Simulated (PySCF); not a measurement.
Charge-transfer reorganisation: `N#CC#CC1=COC1`, C₆H₃NO

Molfile (atoms numbered from 1):
```
C6H3NO
     RDKit          3D

 11 11  0  0  0  0  0  0  0  0999 V2000
    4.6995    0.9042   -0.0636 N   0  0  0  0  0  0  0  0  0  0  0  0
    3.5713    0.6240    0.0083 C   0  0  0  0  0  0  0  0  0  0  0  0
    2.2437    0.2957    0.0931 C   0  0  0  0  0  0  0  0  0  0  0  0
    1.0596   -0.0009    0.1734 C   0  0  0  0  0  0  0  0  0  0  0  0
   -0.2951   -0.3119    0.2455 C   0  0  0  0  0  0  0  0  0  0  0  0
   -1.0996   -1.2063    0.8772 C   0  0  0  0  0  0  0  0  0  0  0  0
   -2.2901   -0.8025    0.3860 O   0  0  0  0  0  0  0  0  0  0  0  0
   -1.5758    0.2195   -0.3641 C   0  0  0  0  0  0  0  0  0  0  0  0
   -1.0180   -2.0411    1.5769 H   0  0  0  0  0  0  0  0  0  0  0  0
   -1.8955    1.2244   -0.0529 H   0  0  0  0  0  0  0  0  0  0  0  0
   -1.7097    0.0719   -1.4455 H   0  0  0  0  0  0  0  0  0  0  0  0
  1  2  3  0
  2  3  1  0
  3  4  3  0
  4  5  1  0
  5  6  2  0
  6  7  1  0
  7  8  1  0
  8  5  1  0
  6  9  1  0
  8 10  1  0
  8 11  1  0
M  END
```

Computed with UKS PBE0/def2-SVP four-point reorganisation energy, gas phase (PySCF 2.14.0). Geometry: PBE0/def2-SVP.

**Question.** What is the inner reorganisation energy for hole transfer, with the ionisation energy?

**Answer.** λ = 0.199 (surface of the oxidised species) + 0.201 (surface of the starting species) = 0.400 eV. The ionisation energy is 8.91 eV vertical and 8.71 eV adiabatic without zero-point energy; at the relaxed geometry of the oxidised species the two energies differ by 8.51 eV. Largest bond changes: C6–O7 1.350 → 1.292 Å, C5–C6 1.359 → 1.415 Å, C4–C5 1.392 → 1.358 Å, O7–C8 1.455 → 1.483 Å, C3–C4 1.223 → 1.239 Å. ⟨S²⟩ of the relaxed oxidised species 0.782.

**Question.** What is the inner reorganisation energy for electron transfer, with the electron affinity?

**Answer.** λ = 0.246 (surface of the reduced species) + 0.247 (surface of the starting species) = 0.493 eV. The electron affinity is 0.13 eV vertical and 0.38 eV adiabatic without zero-point energy; at the relaxed geometry of the reduced species the two energies differ by 0.62 eV. Largest bond changes: C6–O7 1.350 → 1.410 Å, C5–C6 1.359 → 1.407 Å, C3–C4 1.223 → 1.259 Å, C4–C5 1.392 → 1.362 Å, C2–C3 1.370 → 1.349 Å. ⟨S²⟩ of the relaxed reduced species 0.773.

The highest occupied orbital of the reduced species is unbound in this basis, so its energies are rough.

The PySCF run behind this (11 atoms in its input) needed 4.7 s of wall time on one thread of Arm Neoverse N1, with a peak memory of 0.62 GiB. The host was shared with other jobs, which can slow a run.
